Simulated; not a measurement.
The numbers below are computed, except where a source is named.
Md2+, 99 electrons, occupied as [Rn] 5f13.

Code: a radial shooting solver on a logarithmic mesh with Libxc functionals. Model: scalar-relativistic Kohn-Sham, RPBE, spin-polarised, spherical densities, finite nucleus; open shells are filled with parallel spins first (spin-orbit coupling, left out, can overturn this in heavy ions); Fermi nuclear charge, rms radius 5.89 fm (estimated from 0.836 A^(1/3) + 0.57 fm).

Energy parts (hartree):
total: -35608.6299
kinetic: 43751.7605
electron-nucleus: -91829.1398
Hartree: 13030.2885
exchange-correlation: -561.5390

Orbitals (lengths in bohr, moments of r in powers of bohr; <r^-3> diverges for s and p1/2; r(max) is where P^2 peaks):
1s up: occ. 1; eigenvalue (hartree) -5373.800; <r^4> 1.170e-07; <r> 0.01181; r(max) 0.006775
1s down: occ. 1; eigenvalue (hartree) -5373.800; <r^4> 1.170e-07; <r> 0.01181; r(max) 0.006775
2s up: occ. 1; eigenvalue (hartree) -1043.145; <r^4> 0.00001524; <r> 0.04950; r(max) 0.04154
2s down: occ. 1; eigenvalue (hartree) -1043.145; <r^4> 0.00001524; <r> 0.04950; r(max) 0.04154
2p up: occ. 3; eigenvalue (hartree) -834.6213; <r^-3> 71450; <r^4> 0.00001547; <r> 0.04751; r(max) 0.03660
2p down: occ. 3; eigenvalue (hartree) -834.6211; <r^-3> 71450; <r^4> 0.00001547; <r> 0.04751; r(max) 0.03660
3s up: occ. 1; eigenvalue (hartree) -271.3294; <r^4> 0.0005361; <r> 0.1281; r(max) 0.1184
3s down: occ. 1; eigenvalue (hartree) -271.3239; <r^4> 0.0005361; <r> 0.1281; r(max) 0.1184
3p up: occ. 3; eigenvalue (hartree) -214.6439; <r^-3> 17990; <r^4> 0.0006937; <r> 0.1346; r(max) 0.1237
3p down: occ. 3; eigenvalue (hartree) -214.6381; <r^-3> 17990; <r^4> 0.0006937; <r> 0.1346; r(max) 0.1237
3d up: occ. 5; eigenvalue (hartree) -172.3875; <r^-3> 1817; <r^4> 0.0005440; <r> 0.1231; r(max) 0.1016
3d down: occ. 5; eigenvalue (hartree) -172.3828; <r^-3> 1817; <r^4> 0.0005439; <r> 0.1231; r(max) 0.1016
4s up: occ. 1; eigenvalue (hartree) -73.05361; <r^4> 0.01034; <r> 0.2748; r(max) 0.2626
4s down: occ. 1; eigenvalue (hartree) -73.05024; <r^4> 0.01034; <r> 0.2748; r(max) 0.2626
4p up: occ. 3; eigenvalue (hartree) -54.61016; <r^-3> 4968; <r^4> 0.01516; <r> 0.3002; r(max) 0.2854
4p down: occ. 3; eigenvalue (hartree) -54.60745; <r^-3> 4967; <r^4> 0.01516; <r> 0.3002; r(max) 0.2854
4d up: occ. 5; eigenvalue (hartree) -38.50442; <r^-3> 465.6; <r^4> 0.01859; <r> 0.3102; r(max) 0.2879
4d down: occ. 5; eigenvalue (hartree) -38.50133; <r^-3> 465.5; <r^4> 0.01858; <r> 0.3102; r(max) 0.2879
4f up: occ. 7; eigenvalue (hartree) -22.32221; <r^-3> 107.7; <r^4> 0.01866; <r> 0.2995; r(max) 0.2458
4f down: occ. 7; eigenvalue (hartree) -22.31711; <r^-3> 107.7; <r^4> 0.01865; <r> 0.2995; r(max) 0.2458
5s up: occ. 1; eigenvalue (hartree) -17.21896; <r^4> 0.1667; <r> 0.5563; r(max) 0.5333
5s down: occ. 1; eigenvalue (hartree) -17.20325; <r^4> 0.1665; <r> 0.5561; r(max) 0.5332
5p up: occ. 3; eigenvalue (hartree) -11.29324; <r^-3> 1291; <r^4> 0.2859; <r> 0.6322; r(max) 0.5983
5p down: occ. 3; eigenvalue (hartree) -11.27332; <r^-3> 1292; <r^4> 0.2855; <r> 0.6320; r(max) 0.5982
5d up: occ. 5; eigenvalue (hartree) -5.75830; <r^-3> 101.8; <r^4> 0.5494; <r> 0.7296; r(max) 0.6661
5d down: occ. 5; eigenvalue (hartree) -5.73550; <r^-3> 101.9; <r^4> 0.5492; <r> 0.7294; r(max) 0.6659
5f up: occ. 7; eigenvalue (hartree) -0.75533; <r^-3> 12.29; <r^4> 4.593; <r> 1.074; r(max) 0.8040
5f down: occ. 6; eigenvalue (hartree) -0.73395; <r^-3> 12.23; <r^4> 4.777; <r> 1.079; r(max) 0.8040
6s up: occ. 1; eigenvalue (hartree) -2.82580; <r^4> 4.116; <r> 1.228; r(max) 1.118
6s down: occ. 1; eigenvalue (hartree) -2.80661; <r^4> 4.145; <r> 1.230; r(max) 1.119
6p up: occ. 3; eigenvalue (hartree) -1.48120; <r^-3> 187.4; <r^4> 11.79; <r> 1.570; r(max) 1.372
6p down: occ. 3; eigenvalue (hartree) -1.46822; <r^-3> 185.7; <r^4> 11.95; <r> 1.574; r(max) 1.374
6d up: occ. 0; eigenvalue (hartree) -0.47740; <r^-3> 5.383; <r^4> 115.8; <r> 2.661; r(max) 2.082
6d down: occ. 0; eigenvalue (hartree) -0.47304; <r^-3> 5.260; <r^4> 119.0; <r> 2.679; r(max) 2.095
7s up: occ. 0; eigenvalue (hartree) -0.58805; <r^4> 186.7; <r> 3.199; r(max) 2.885
7s down: occ. 0; eigenvalue (hartree) -0.58547; <r^4> 188.8; <r> 3.208; r(max) 2.895

The highest occupied level is 5f down at -19.972 eV. For comparison, the ionisation energy in NIST's Atomic Spectra Database is 24.3 eV (semi-empirical). In exact Kohn-Sham theory the highest level is minus the ionisation energy, but local and semilocal functionals leave it too shallow, through self-interaction and a potential that decays too fast; potentials with the right tail come closer. The electron density at the nucleus is 1.497e+07 e/bohr^3 (large components only).

The run behind this needed 0.47 s on one thread (processor not recorded).
